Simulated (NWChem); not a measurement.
```csv
,SMILES,formula,geometry optimised at
A,B[NH],"BNH3, doublet","B3LYP/6-31G* (spherical d), spin-unrestricted"
B,Cl[C]=CCl,"C2HCl2, doublet","PBE-D3(BJ)/def2-SVP, spin-unrestricted"
C,[c]1cnc[nH]1,"C3H3N2, doublet","PBE-D3(BJ)/def2-SVP, spin-unrestricted"
D,CO[B]OC,"C2H6BO2, doublet","PBE0/def2-SVP, spin-unrestricted"
```

Problem. Rank by dipole moment, lowest first, as NWChem gives it at RPBE/def2-SVP. Flexible species stand in one conformer each, which need not be the lowest.

Solution. B (0.50 D), A (1.54 D), D (1.83 D), C (2.98 D)
